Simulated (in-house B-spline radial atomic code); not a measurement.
Ionisation energies along the 19-electron series, configuration 1s2 2s2 2p6 3s2 3p6 3d3/2(1), as differences of self-consistent energies. Dirac energy differences include first-order Breit, QED and recoil terms. NIST's values go from ground level to ground level; the uncertainty of those that are theory runs from under 0.1 % in few-electron ions to several per cent in heavy many-electron ones. Computed with a B-spline radial code for spherical atoms: Dirac-Hartree-Fock, jj configuration that fills j = l - 1/2 first, finite nuclei.

```csv
ion,configuration after,ionisation energy (eV),IE/(q+1)² (eV),-ε less Coulomb ΔSCF (eV),Breit and QED recoil part (eV),tabulated value (eV),tabulated kind,computed minus tabulated (eV)
Ta54+,[Ne] 3s2 3p6,5158.9,1.7054,1.7639,-3.7312,5159,tabulated theory,0
W55+,[Ne] 3s2 3p6,5341.7,1.7033,1.7678,-3.9366,5348,semi-empirical,-6
Re56+,[Ne] 3s2 3p6,5527.8,1.7014,1.7716,-4.1496,5528,tabulated theory,0
Os57+,[Ne] 3s2 3p6,5717.3,1.6995,1.7753,-4.3702,5717,tabulated theory,0
Ir58+,[Ne] 3s2 3p6,?,?,?,?,?,tabulated theory,?
Pt59+,[Ne] 3s2 3p6,6106.1,1.6961,1.7828,-4.8352,6106,tabulated theory,0
Au60+,[Ne] 3s2 3p6,6305.5,1.6946,1.7865,-5.0798,6305,tabulated theory,0
Hg61+,[Ne] 3s2 3p6,6508.2,1.6931,1.7901,-5.3326,6508,tabulated theory,0
Tl62+,[Ne] 3s2 3p6,6714.3,1.6917,1.7938,-5.594,6714,tabulated theory,0
Pb63+,[Ne] 3s2 3p6,6923.8,1.6904,1.7974,-5.864,6924,tabulated theory,0
Bi64+,[Ne] 3s2 3p6,7136.7,1.6892,1.801,-6.1427,7137,tabulated theory,0
Po65+,[Ne] 3s2 3p6,7352.9,1.688,1.8046,-6.4304,7350,tabulated theory,3
At66+,[Ne] 3s2 3p6,7572.6,1.6869,1.8081,-6.7272,7570,tabulated theory,3
Rn67+,[Ne] 3s2 3p6,7795.7,1.6859,1.8117,-7.0332,7800,tabulated theory,-4
Fr68+,[Ne] 3s2 3p6,8022.2,1.685,1.8152,-7.3487,8020,tabulated theory,2
Ra69+,[Ne] 3s2 3p6,?,?,?,?,?,tabulated theory,?
Ac70+,[Ne] 3s2 3p6,8485.5,1.6833,1.8222,-8.0087,8480,tabulated theory,5
Th71+,[Ne] 3s2 3p6,?,?,?,?,?,tabulated theory,?
Pa72+,[Ne] 3s2 3p6,8962.6,1.6819,1.8291,-8.7084,8960,tabulated theory,3
U73+,[Ne] 3s2 3p6,9206.5,1.6812,1.8325,-9.0736,9210,tabulated theory,-4
Np74+,[Ne] 3s2 3p6,9453.8,1.6807,1.8359,-9.4492,9450,tabulated theory,4
```

Problem. Fill in the row of Ir58+.

Solution. ionisation energy (eV): 5910.0; IE/(q+1)² (eV): 1.6978; -ε less Coulomb ΔSCF (eV): 1.7791; Breit and QED recoil part (eV): -4.5987; tabulated value (eV): 5910; computed minus tabulated (eV): 0.

Problem. Fill in the row of Ra69+.

Solution. ionisation energy (eV): 8252.1; IE/(q+1)² (eV): 1.6841; -ε less Coulomb ΔSCF (eV): 1.8187; Breit and QED recoil part (eV): -7.6738; tabulated value (eV): 8250; computed minus tabulated (eV): 2.

Problem. Fill in the row of Th71+.

Solution. ionisation energy (eV): 8722.3; IE/(q+1)² (eV): 1.6825; -ε less Coulomb ΔSCF (eV): 1.8257; Breit and QED recoil part (eV): -8.3535; tabulated value (eV): 8720; computed minus tabulated (eV): 2.

Cost: 42 timed runs behind this took 0.19 to 0.81 s of wall time each (median 0.32 s), on one thread (processor not recorded).
